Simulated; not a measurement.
Computed with an electronic-structure code on PBE0-D4/def2-TZVP structures; ΔE is electronic, products minus reactants. CCSD(T)/CBS is the MP2 limit (def2-TZVPP, def2-QZVPP) plus CCSD(T) − MP2 in def2-TZVPP, frozen cores. This one scheme is used for every species. Functionals use def2-TZVPP. B3LYP here is the variant with VWN-RPA as its local correlation; programs differ in this. For Br outer-core shells are correlated without core-valence functions, which leaves a few kJ/mol of doubt a bond. Scalar relativity is left out up to krypton. Each species was taken in one conformer, which may not be the lowest.

`CB/C=C/Br` + `O=CO` → `CBOC=O` + `C=CBr`  (ligand exchange at a B–C bond)

`CB/C=C/Br`:

Cartesian coordinates in Å:
```
C -0.232 0.520 -1.492
B 0.112 0.980 -0.043
C 0.242 0.049 1.184
C 0.054 -1.265 1.071
Br 0.188 -2.481 2.494
H -1.119 1.062 -1.841
H 0.569 0.842 -2.169
H -0.402 -0.547 -1.650
H 0.293 2.154 0.139
H 0.489 0.447 2.165
H -0.195 -1.762 0.142
```

`O=CO`:

Z-matrix (Å, degrees):
```
C
O 1 1.194
O 1 1.335 2 125.1
H 1 1.099 2 125.1 3 -180.0
H 3 0.969 1 107.3 2 0.0
```

`CBOC=O`:

Cartesian coordinates in Å:
```
C 1.479 0.719 0.432
B -0.020 0.394 0.200
O -0.356 -0.875 -0.232
C -1.601 -1.202 -0.649
O -2.388 -0.450 -1.126
H 1.765 1.565 -0.205
H 2.154 -0.114 0.231
H 1.637 1.071 1.457
H -0.903 1.172 0.408
H -1.768 -2.281 -0.516
```

`C=CBr`:

Z-matrix (Å, degrees):
```
C
C 1 1.319
H 1 1.084 2 119.4
H 1 1.083 2 122.5 3 180.0
Br 2 1.881 1 123.4 3 180.0
H 2 1.082 1 124.1 3 -0.0
```

```tsv
level	ΔE (kJ/mol)	difference from CCSD(T)/CBS
PBE-D4	-66.9	14.0
r2SCAN-D4	-73.9	7.0
PBE0-D4	-71.7	9.2
B3LYP-D4	-78.7	2.2
ωB97X-V	-81.7	-0.8
ωB97M-V	-81.5	-0.6
B2PLYP	-81.2	-0.3
PBE	-68.9	12.0
r2SCAN	-74.6	6.3
PBE0	-73.6	7.3
B3LYP	-81.9	-1.0
HF/def2-TZVPP	-95.1	-14.2
MP2/def2-TZVPP	-76.9	4.0
SCS-MP2/def2-TZVPP	-81.6	-0.7
CCSD/def2-TZVPP	-84.2	-3.3
CCSD(T)/def2-TZVPP	-81.5	-0.6
HF/def2-QZVPP	-96.0	-15.1
MP2/def2-QZVPP	-76.9	4.0
SCS-MP2/def2-QZVPP	-81.5	-0.6
HF/CBS(def2)	-96.1	-15.2
MP2/CBS(def2)	-76.3	4.6
CCSD/CBS(def2)	-83.6	-2.7
CCSD(T)/CBS	-80.9	0
```

Largest T1 diagnostic among the species: 0.016.

From PBE to PBE0 (25 % exact exchange), in def2-TZVPP and without D4, ΔE moves by −4.7 kJ/mol. The D4 term adds +3.2 kJ/mol with B3LYP and +1.9 kJ/mol with PBE0; it sums over pairs of atoms, weighted by their polarisabilities, and B3LYP, whose exchange is more repulsive, gets the larger term. In def2-TZVPP, CCSD(T) changes the Hartree–Fock value by +13.7 kJ/mol (the triples alone add +2.8 kJ/mol) and MP2 changes it by +18.2 kJ/mol.

CCSD(T)/CBS has its own doubt, a few kJ/mol and more with outer-core shells, so smaller differences from it don't rank the levels.

Wall times of runs on species here (5 to 11 atoms): PBE-D4/def2-TZVPP single point (4 runs), 0.9 to 2.9 s each on 2 to 4 threads; B3LYP-D4/def2-TZVPP single point (4 runs), 1.4 to 6 s each on 2 to 4 threads; B97M-V/def2-TZVPP single point (3 runs), 3 to 7 s each on 2 to 4 threads; PBE0-D4/def2-TZVP relaxation (4 runs), 7 to 38 s each on 2 to 4 threads; PBE0-D4/def2-TZVP vibrational analysis (3 runs), 29 s to 1.9 min each on 2 to 4 threads; CCSD(T)/def2-QZVPP single point, 8 min on 2 threads. They ran on various AMD EPYC, Arm Neoverse and Intel Xeon processors. The hosts were shared, and the program was a development build.
